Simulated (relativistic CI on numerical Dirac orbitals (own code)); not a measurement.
Electric-dipole lines of Bh⁸⁺

Computed by Dirac-Coulomb-Breit CI, separate exchange-only KLI orbitals for each configuration, model QED, unscaled Slater integrals (own radial code, finite nucleus).

Configuration list (outside the closed core [Xe] 4f14 5d10): 5f¹³6s²6p⁶, 5f¹⁴6s²6p⁵, 5f¹³6s²6p⁵6d, 5f¹²6s²6p⁶6d, 5f¹³6s²6p⁵6f, 5f¹⁴6s6p⁶, 5f¹²6s²6p⁶7s, 5f¹³6s²6p⁵7s, 5f¹²6s²6p⁶5g, 5f¹³6s6p⁶6d, 5f¹³6s²6p⁵6g. Double excitations out of closed p, d and f shells are left out; levels of such configurations are missing from the list, as are those of other unlisted configurations, and high levels can miss mixing partners.

```
λ vac (nm)                  Lower                     Upper   A (s⁻¹)  log gf  S velocity/length
    21.519  5f¹³6s²6p⁶ ²F°7/2 [2]  5f¹²6s²6p⁶6d ²G7/2 [188]  1.23e+10   -0.17               0.58
    21.759  5f¹³6s²6p⁶ ²F°7/2 [2]  5f¹²6s²6p⁶6d ²D5/2 [185]  1.21e+11    0.71               0.55
    21.796  5f¹³6s²6p⁶ ²F°7/2 [2]  5f¹²6s²6p⁶6d ⁴P5/2 [184]  9.55e+10    0.61               0.55
    21.896  5f¹³6s²6p⁶ ²F°7/2 [2]  5f¹³6s²6p⁵7s ⁴F7/2 [181]  7.06e+09   -0.39               0.56
    22.056  5f¹³6s²6p⁶ ²F°7/2 [2]  5f¹²6s²6p⁶6d ²G7/2 [175]  1.98e+10    0.06               0.55
    22.164  5f¹³6s²6p⁶ ²F°7/2 [2]  5f¹²6s²6p⁶6d ²F7/2 [172]  2.46e+11    1.16               0.55
    22.211  5f¹³6s²6p⁶ ²F°7/2 [2]  5f¹²6s²6p⁶6d ²G9/2 [170]  2.03e+11    1.18               0.56
    22.368  5f¹³6s²6p⁶ ²F°7/2 [2]  5f¹²6s²6p⁶6d ²H9/2 [165]  2.66e+10    0.30               0.56
    22.451  5f¹³6s²6p⁶ ²F°5/2 [3]  5f¹²6s²6p⁶7s ²G7/2 [198]  6.32e+10    0.58               0.55
    22.772  5f¹³6s²6p⁶ ²F°7/2 [2]  5f¹²6s²6p⁶6d ²D5/2 [160]  1.68e+10   -0.11               0.45
    22.774  5f¹³6s²6p⁶ ²F°5/2 [3]  5f¹³6s²6p⁵7s ⁴D3/2 [193]  2.23e+10   -0.16               0.38
    23.132  5f¹³6s²6p⁶ ²F°5/2 [3]  5f¹²6s²6p⁶6d ²G7/2 [188]  2.97e+10    0.28               0.38
    23.349  5f¹³6s²6p⁶ ²F°7/2 [2]  5f¹²6s²6p⁶6d ²H9/2 [144]  8.39e+09   -0.16               0.26
    23.517  5f¹³6s²6p⁶ ²F°7/2 [2]  5f¹²6s²6p⁶6d ⁴F7/2 [136]  5.52e+09   -0.44               0.22
    24.408  5f¹⁴6s²6p⁵ ²P°3/2 [1]   5f¹²6s²6p⁶6d ⁴F5/2 [90]  9.15e+09   -0.31               0.88
    24.666  5f¹³6s²6p⁶ ²F°7/2 [2]  5f¹²6s²6p⁶6d ²G9/2 [111]  7.63e+09   -0.16               0.48
    24.822  5f¹⁴6s²6p⁵ ²P°3/2 [1]   5f¹³6s²6p⁵6d ²D5/2 [82]  3.08e+10    0.23               0.89
    25.065  5f¹⁴6s²6p⁵ ²P°3/2 [1]   5f¹³6s²6p⁵6d ²P3/2 [76]  3.55e+10    0.13               0.77
    25.162  5f¹⁴6s²6p⁵ ²P°3/2 [1]   5f¹³6s²6p⁵6d ²S1/2 [74]  2.69e+10   -0.29               0.70
    25.190  5f¹³6s²6p⁶ ²F°7/2 [2]   5f¹²6s²6p⁶6d ²G9/2 [99]  4.96e+09   -0.33               0.56
    25.421  5f¹⁴6s²6p⁵ ²P°3/2 [1]   5f¹³6s²6p⁵6d ²D3/2 [68]  1.73e+10   -0.17               0.77
    25.773  5f¹³6s²6p⁶ ²F°7/2 [2]   5f¹²6s²6p⁶6d ⁴H9/2 [84]  3.47e+09   -0.46               0.54
    25.921  5f¹⁴6s²6p⁵ ²P°3/2 [1]   5f¹³6s²6p⁵6d ²D5/2 [57]  8.25e+09   -0.30               0.96
    25.948  5f¹³6s²6p⁶ ²F°7/2 [2]   5f¹³6s²6p⁵6d ²D5/2 [82]  7.05e+09   -0.37               0.47
    25.953  5f¹³6s²6p⁶ ²F°5/2 [3]  5f¹²6s²6p⁶6d ⁴F5/2 [126]  1.02e+10   -0.21               0.41
    26.121  5f¹³6s²6p⁶ ²F°5/2 [3]  5f¹²6s²6p⁶6d ²G7/2 [122]  8.23e+09   -0.17               0.50
    26.284  5f¹³6s²6p⁶ ²F°7/2 [2]   5f¹³6s²6p⁵6d ²G9/2 [75]  7.07e+09   -0.14               0.46
    26.374  5f¹³6s²6p⁶ ²F°7/2 [2]   5f¹²6s²6p⁶6d ²F7/2 [73]  7.25e+09   -0.22               0.38
    26.391  5f¹³6s²6p⁶ ²F°5/2 [3]  5f¹²6s²6p⁶6d ²G7/2 [116]  5.11e+09   -0.37               0.43
    26.746  5f¹³6s²6p⁶ ²F°7/2 [2]   5f¹³6s²6p⁵6d ⁴D5/2 [66]  5.43e+09   -0.46               0.50
```

Terms are leading LS components. Brackets give the number of a level in order of energy, since labels repeat. The list gives strong lines, with weight on those to low levels, among the lowest 200 of 776 levels, so that lines to higher ones, which can be the strongest, are missing. Levels whose partners in the same complex of configurations lie outside the list can be far off, and so can their lines. Rates are taken at the computed energies, electric ones in the length gauge. A velocity-to-length ratio far from 1 marks an uncertain rate.

At this charge configurations can still be misplaced by up to about 7 % of their energy. Levels and lines within the n = 5 or 6 shells can be off by up to 10 % or somewhat more, and those that change n by about 2 %, since core polarisation is missing. Levels that differ in their count of f electrons can be misplaced by several ten thousand cm⁻¹, since the correlation energy of f electrons is missing or only estimated; rates across such gaps can be off by orders of magnitude. The computed lowest level isn't the tabulated ground level, which NIST ASD gives as 5f13 2F°7/2.

LS names give the leading component of a level, which can be under half, so a name can repeat, a term be missing and a line seem to break the LS rules.

Cost: the run behind this took 3 s (wall time) on one thread of AMD EPYC 7R43 (Zen 3). The host was shared, so the time is rough.
